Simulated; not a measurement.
`[NH2][In]([NH2])[SH]` + `C=C1C=C1Cl` → `[NH2][In]([NH2])[Cl]` + `C=C1C=C1S`  (formal exchange of groups at the In–S bond)

Isolated molecules relaxed with PBE0-D4/def2-TZVP; ΔE leaves out vibrations. CCSD(T)/CBS adds triple-zeta CCSD(T) − MP2 to the extrapolated MP2 energy (def2 sets, frozen cores). DFT in def2-TZVPP. B3LYP here is the variant with VWN-RPA as its local correlation; programs differ in this. HSE06 is defined as in plane-wave codes. def2 core potentials past Kr. For In outer-core shells are correlated without core-valence functions, which leaves a few kJ/mol of doubt a bond. Each species was taken in one conformer, which may not be the lowest.

`[NH2][In]([NH2])[SH]`:

```xyz
9

N    -0.676    0.237    1.647
In    0.211   -0.026   -0.150
N    -0.892   -0.304   -1.818
S     2.588   -0.013   -0.340
H    -1.615    0.611    1.627
H    -0.143    0.745    2.338
H    -0.435   -0.780   -2.582
H    -1.810   -0.705   -1.688
H     2.773    0.235    0.967
```

`C=C1C=C1Cl`:

Cartesian coordinates in Å:
```
C 0.910 0.950 -0.736
C 0.141 0.079 -0.104
C -0.205 -1.265 0.311
C -0.984 -0.281 0.692
Cl -2.348 0.204 1.531
H 1.790 0.625 -1.275
H 0.672 2.005 -0.723
H 0.024 -2.317 0.304
```

`[NH2][In]([NH2])[Cl]`:

Z-matrix (Å, degrees):
```
N
In 1 2.009
H 1 1.011 2 114.5
H 1 1.010 2 116.6 3 129.0
N 2 2.009 1 129.2 3 -158.1
Cl 2 2.335 1 115.4 3 21.9
H 5 1.010 2 116.6 1 -29.1
H 5 1.011 2 114.5 1 -158.1
```

`C=C1C=C1S`:

```xyz
9

C    -0.066    1.614   -0.331
C    -0.349    0.342   -0.092
C    -1.219   -0.774    0.076
C     0.078   -0.995    0.207
S     1.335   -2.098    0.513
H     0.958    1.964   -0.335
H    -0.853    2.330   -0.529
H    -2.218   -1.174    0.092
H     2.333   -1.207    0.399
```

| level | ΔE (kcal/mol) | difference from CCSD(T)/CBS |
| --- | --- | --- |
| LDA (SPW92) | -16.3 | 1.0 |
| revPBE-D4 | -17.2 | 0.1 |
| BLYP-D4 | -17.5 | -0.2 |
| r2SCAN-D4 | -18.3 | -1.0 |
| B97M-V | -18.9 | -1.6 |
| PBE0-D4 | -17.6 | -0.3 |
| r2SCANh-D4 | -18.3 | -1.0 |
| r2SCAN0-D4 | -18.5 | -1.2 |
| HSE06-D4 | -17.6 | -0.3 |
| CAM-B3LYP-D4 | -18.3 | -1.0 |
| ωB97X-V | -18.0 | -0.7 |
| ωB97M-V | -17.7 | -0.4 |
| PBE-QIDH | -17.9 | -0.6 |
| PBE | -16.7 | 0.6 |
| revPBE | -16.7 | 0.6 |
| BLYP | -17.2 | 0.1 |
| r2SCAN | -18.2 | -0.9 |
| PBE0 | -17.5 | -0.2 |
| B3LYP | -17.9 | -0.6 |
| r2SCANh | -18.3 | -1.0 |
| r2SCAN0 | -18.5 | -1.2 |
| HSE06 | -17.5 | -0.2 |
| BHLYP | -19.0 | -1.7 |
| CAM-B3LYP | -18.2 | -0.9 |
| RPA@PBE/def2-TZVPP | -16.1 | 1.2 |
| HF/def2-SVP | -21.5 | -4.2 |
| MP2/def2-SVP | -19.1 | -1.8 |
| CCSD/def2-SVP | -18.6 | -1.3 |
| CCSD(T)/def2-SVP | -18.4 | -1.1 |
| HF/def2-TZVPP | -20.4 | -3.1 |
| MP2/def2-TZVPP | -17.2 | 0.1 |
| SCS-MP2/def2-TZVPP | -17.3 | 0.0 |
| CCSD/def2-TZVPP | -17.2 | 0.1 |
| CCSD(T)/def2-TZVPP | -16.8 | 0.5 |
| HF/def2-QZVPP | -20.5 | -3.2 |
| MP2/def2-QZVPP | -17.6 | -0.3 |
| SCS-MP2/def2-QZVPP | -17.6 | -0.3 |
| HF/CBS(def2) | -20.5 | -3.2 |
| MP2/CBS(def2) | -17.8 | -0.5 |
| CCSD/CBS(def2) | -17.7 | -0.4 |
| CCSD(T)/CBS | -17.3 | 0 |

Largest T1 diagnostic among the species: 0.014.

At CCSD(T), def2-SVP lies −1.1 kcal/mol from the extrapolated value and def2-TZVPP +0.5 kcal/mol. In def2-TZVPP, CCSD(T) changes the Hartree–Fock value by +3.6 kcal/mol (the triples alone add +0.4 kcal/mol) and MP2 changes it by +3.2 kcal/mol.

CCSD(T)/CBS has its own doubt, a few kJ/mol and more with outer-core shells, so smaller differences from it don't rank the levels.

Wall-clock times of runs on species here (8 to 9 atoms): revPBE-D4/def2-TZVPP single point (4 runs), 1.2 to 2.9 s each; PBE0-D4/def2-TZVPP single point (4 runs), 1.8 to 4 s each; B3LYP-D4/def2-TZVPP single point (4 runs), 3.2 to 6.5 s each; wB97X-V/def2-TZVPP single point (4 runs), 5.5 to 11 s each; MP2/def2-QZVPP single point (4 runs), 13 to 26 s each; PBE0-D4/def2-TZVP vibrational analysis (4 runs), 1.7 to 2.9 min each. They ran on 2 to 4 threads of Arm Neoverse N1 or Arm Neoverse V1 (where recorded). Some hosts were shared with other jobs. The program was a development build.
